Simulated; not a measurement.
Task: Ionisation ladder of radium, from Ra74+ to Ra87+ (ions without a valid solution omitted). Each ion is in the ground configuration listed by NIST, and IE = E(next ion) - E(this ion), with E = 0 for the bare nucleus. Method: scalar-relativistic Kohn-Sham, SCAN, spin-polarised, spherical densities, finite nucleus; open shells are filled with parallel spins first (spin-orbit coupling, left out, can overturn this in heavy ions); meta-GGA in the generalised Kohn-Sham scheme; Fermi nuclear charge, rms radius 5.7211 fm; computed with a radial shooting solver on a logarithmic mesh with Libxc functionals.

| species | configuration | IE, Delta-SCF (eV) | <r> HOMO (bohr) |
|---|---|---|---|
| Ra74+ | [Ne] 3s2 3p2 | 9607.2 | 0.147 |
| Ra75+ | [Ne] 3s2 3p1 | ? | 0.146 |
| Ra78+ | [Ne] | 23789 | 0.0553 |
| Ra79+ | [He] 2s2 2p5 | 24185 | 0.0551 |
| Ra80+ | [He] 2s2 2p4 | ? | 0.0548 |
| Ra81+ | [He] 2s2 2p3 | 25134 | 0.0544 |
| Ra82+ | [He] 2s2 2p2 | ? | 0.0542 |
| Ra85+ | [He] 2s1 | ? | 0.0588 |
| Ra86+ | [He] | 117378 | 0.0145 |
| Ra87+ | 1s1 | 119179 | 0.0144 |

Estimate the withheld Delta-SCF values.

Result: Ra75+: 9752.2 eV (NIST 10360); Ra80+: 24568 eV (NIST 23750); Ra82+: 25541 eV (NIST 27830); Ra85+: 29551 eV (NIST 29479.8).

Time and hardware: 12 timed runs behind this needed 0.04 to 0.3 s of wall time each (median 0.08 s), on one thread (processor not recorded).
